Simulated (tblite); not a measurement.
Computed values, GFN2-xTB/tblite, gas phase, harmonic and unscaled. The method is semi-empirical: single wavenumbers can be off by several per cent or more. Modes of hydrogen on phosphorus and silicon can be 10 to 20 % off. One conformer each. Thermal functions are those of the rigid rotor and harmonic oscillator, without mixing of conformers.

Problem. Order these by their heat capacity Cp at 298.15 K, highest first (J/(mol K)).
A. `CC[PH2+]c1cccs1`
B. `C[C@@H]1CCC[SiH2][C@@H]1C`
C. `C/C=C\[P@](C)(=S)CCC`
D. `CS[Si]1(C)CC=CC1`
E. `CCP(C[SiH3])c1ccoc1`
F. `N#CCCP1CCOCC1`

Solution. E (205.1), C (201.4), F (176.0), D (172.3), B (170.3), A (155.2).

```
                   SMILES  atoms  mass (u)  symmetry number  modes under 300 cm⁻¹  ZPE (kJ/mol)  S translation (J/(mol K))  S rotation  S vibration      S     Cp
      CCP(C[SiH3])c1ccoc1     23    172.05                1                    10         460.3                      173.1       129.5        179.1  481.7  205.1
     C/C=C\[P@](C)(=S)CCC     24    162.06                1                    13         528.6                      172.3       127.5        178.2  478.1  201.4
            N#CCCP1CCOCC1     22    157.07                1                     8         468.7                      171.9       126.4        133.3  431.7  176.0
         CS[Si]1(C)CC=CC1     20    144.04                1                     9         426.5                      170.8       123.0        150.5  444.4  172.3
C[C@@H]1CCC[SiH2][C@@H]1C     24    128.10                1                     8         555.9                      169.4       120.5        100.1  390.0  170.3
          CC[PH2+]c1cccs1     18    145.02                1                     7         363.2                      170.9       123.2        119.9  414.0  155.2
```

Entropies and Cp are for 298.15 K and 1 bar.

Timing: 3 of the runs behind this (GFN2-xTB harmonic vibrations; inputs of 22 to 24 atoms) needed 1.1 to 1.6 s of wall time each, on one thread of various AMD EPYC, Arm Neoverse and Intel Xeon processors. The hosts were shared with other jobs, which can slow a run.
